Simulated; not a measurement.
`O[SiH2]/N=C/F` + `BO[Si](O)(O)O` → `O[SiH2]O[Si](O)(O)O` + `BN=CF`  (redistribution)

Calculated with an electronic-structure code (gas phase, PBE0-D4/def2-TZVP geometries, no zero-point term in ΔE). CBS: MP2 limit from def2 TZ/QZ plus the TZ coupled-cluster correction, frozen cores. DFT in def2-TZVPP. Each species was taken in one conformer, which may not be the lowest.

`O[SiH2]/N=C/F`:

Z-matrix (Å, degrees):
```
Si
N 1 1.733
O 1 1.636 2 109.5
H 1 1.483 2 105.8 3 121.3
H 1 1.485 2 112.7 3 -117.0
C 2 1.234 1 126.7 3 122.5
H 3 0.959 1 117.7 2 53.4
F 6 1.336 2 121.4 1 -179.4
H 6 1.095 2 129.6 1 0.6
```

`BO[Si](O)(O)O`:

```xyz
11

B    -1.859    0.743    0.466
O    -1.063   -0.057   -0.267
Si    0.548   -0.376   -0.195
O     1.140   -0.364    1.318
O     0.816   -1.889   -0.712
O     1.208    0.777   -1.142
H    -3.020    0.811    0.176
H    -1.405    1.371    1.390
H     1.197    0.483    1.762
H     0.296   -2.198   -1.455
H     2.142    0.698   -1.340
```

`O[SiH2]O[Si](O)(O)O`:

Cartesian coordinates in Å:
```
O 1.376 1.767 1.097
Si 1.747 0.938 -0.263
O 0.775 -0.382 -0.412
Si -0.787 -0.709 -0.138
O -1.707 -0.814 -1.473
O -1.330 0.580 0.720
O -0.924 -2.139 0.632
H 0.431 1.861 1.261
H 1.570 1.767 -1.481
H 3.145 0.479 -0.126
H -1.762 -1.671 -1.898
H -2.280 0.679 0.800
H -0.254 -2.356 1.281
```

`BN=CF`:

```xyz
7

B    -1.100    0.590    0.473
N     0.019    0.016   -0.056
C     1.025   -0.515   -0.504
F     1.721   -1.431    0.180
H    -0.985    1.594    1.111
H    -2.161    0.075    0.272
H     1.480   -0.329   -1.476
```

```csv
level,ΔE (kcal/mol)
r2SCAN-D4,-14.4
ωB97X-V,-12.2
PBE,-14.1
r2SCAN,-14.2
SCS-MP2/def2-TZVPP,-11.3
CCSD/def2-TZVPP,-11.8
CCSD(T)/def2-TZVPP,-12.0
SCS-MP2/def2-QZVPP,-11.4
```

What does CCSD(T)/CBS give? (Best estimate.)

Computed: -12.2 kcal/mol. The listed levels differ from it by -2.2, 0.0, -1.9, -2.0, 0.9, 0.4, 0.2, 0.8 kcal/mol.

Largest T1 diagnostic among the species: 0.015.

From PBE to PBE0 (25 % exact exchange), in def2-TZVPP and without D4, ΔE moves by +0.8 kcal/mol. The D4 term adds −0.7 kcal/mol with B3LYP and −0.4 kcal/mol with PBE0; it sums over pairs of atoms, weighted by their polarisabilities, and B3LYP, whose exchange is more repulsive, gets the larger term. In def2-TZVPP, CCSD(T) changes the Hartree–Fock value by −2.5 kcal/mol (the triples alone add −0.2 kcal/mol) and MP2 changes it by −2.3 kcal/mol.

B3LYP here is the variant with VWN-RPA as its local correlation; programs differ in this.

CCSD(T)/CBS has its own doubt, a few kJ/mol and more with outer-core shells, so smaller differences from it don't rank the levels.

Wall-clock times of runs on species here (7 to 13 atoms): PBE0-D4/def2-TZVPP single point (4 runs), 1.9 to 3.7 s each on 2 to 4 threads, plus one NVIDIA H100 GPU for one of the runs; wB97X-V/def2-TZVPP single point (4 runs), 6 to 11 s each on 2 to 4 threads, plus one NVIDIA H100 GPU for one of the runs; PBE0-D4/def2-TZVP relaxation (4 runs), 20 to 77 s each on 2 to 4 threads, plus one NVIDIA H100 GPU for one of the runs; PBE0-D4/def2-TZVP vibrational analysis (3 runs), 62 s to 3 min each on 2 to 4 threads. They ran on AMD EPYC 7R13 or Arm Neoverse V1. The hosts and some GPUs were shared, and the program was a development build.
